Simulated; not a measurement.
Reactions of AlGeH₇Si (`[AlH2][SiH2][GeH3]`).

Calculated with an electronic-structure code (gas phase, PBE0-D4/def2-TZVP geometries, no zero-point term in ΔE). CCSD(T)/CBS adds triple-zeta CCSD(T) − MP2 to the extrapolated MP2 energy (def2 sets, frozen cores). This one scheme is used for every species. Double bonds are as drawn, so ΔE can hold a change between cis and trans. DFT in def2-TZVPP. For Ga, Ge, Se outer-core shells are correlated without core-valence functions, which leaves a few kJ/mol of doubt a bond. Scalar relativity is left out up to krypton. Each species was taken in one conformer, which may not be the lowest.

| reaction | ωB97X-V (kJ/mol) | ωB97M-V (kJ/mol) | PBE-D4 (kJ/mol) | CCSD/CBS(def2) (kJ/mol) | CCSD(T)/CBS(def2) (kJ/mol) |
| --- | --- | --- | --- | --- | --- |
| `[AlH2][SiH2][GeH3]` + `CC#CS[SiH3]` → `CC#C[S][GeH3]` + `[AlH2][SiH2][SiH3]` | 22 | 26 | 20 | 26 | 26 |
| `[AlH2][SiH2][GeH3]` + `[SiH3][SiH2][SiH2][SiH3]` → `[SiH3][SiH2][SiH2][SiH2][GeH3]` + `[AlH2][SiH3]` | 0 | 0 | 1 | 1 | 1 |
| `[AlH2][SiH2][GeH3]` + `CSS` → `CS[S][GeH3]` + `[AlH2][SiH3]` | -21 | -21 | -14 | -20 | -20 |
| `[AlH2][SiH2][GeH3]` + `CN[SiH2][GaH2]` → `[AlH2][SiH2][SiH2][GaH2]` + `C[NH][GeH3]` | 44 | 48 | 37 | 46 | 43 |
| `[AlH2][SiH2][GeH3]` + HCl → `[AlH2][SiH2]Cl` + GeH₄ | -66 | -67 | -51 | -63 | -61 |
| `[AlH2][SiH2][GeH3]` + `OBF` → `F[BH][AlH2]` + `O[SiH2][GeH3]` | 130 | 131 | 145 | 129 | 132 |
| `[AlH2][SiH2][GeH3]` + `C=CCO` → `C=CC[O][AlH2]` + `[SiH3][GeH3]` | -126 | -131 | -106 | -127 | -125 |
| `[AlH2][SiH2][GeH3]` + `C/N=C/[SeH]` → `C/N=C\[Se][AlH2]` + `[SiH3][GeH3]` | -105 | -112 | -101 | -111 | -113 |
| `[AlH2][SiH2][GeH3]` + `NCNCO` → `NC[SiH2][GeH3]` + `OC[NH][AlH2]` | -108 | -118 | -98 | -116 | -115 |
| `[AlH2][SiH2][GeH3]` + `C[SiH2]N` → `C[SiH2][NH][GeH3]` + `[AlH2][SiH3]` | 14 | 16 | 31 | 16 | 17 |

Largest T1 diagnostic: 0.014, for `[AlH2][SiH2][SiH2][GaH2]`.

Wall times of runs on species here (2 to 17 atoms): PBE-D4/def2-TZVPP single point (28 runs), 0.25 to 4.6 s each on 2 to 4 threads, plus one NVIDIA H100 GPU for one of the runs; PBE0-D4/def2-TZVP vibrational analysis (20 runs), 1.5 s to 3.9 min each on 2 to 4 threads, plus one NVIDIA H100 GPU for one of the runs. They ran on various AMD EPYC, Arm Neoverse and Intel Xeon processors (where recorded). Some hosts and some GPUs were shared with other jobs. The program was a development build.
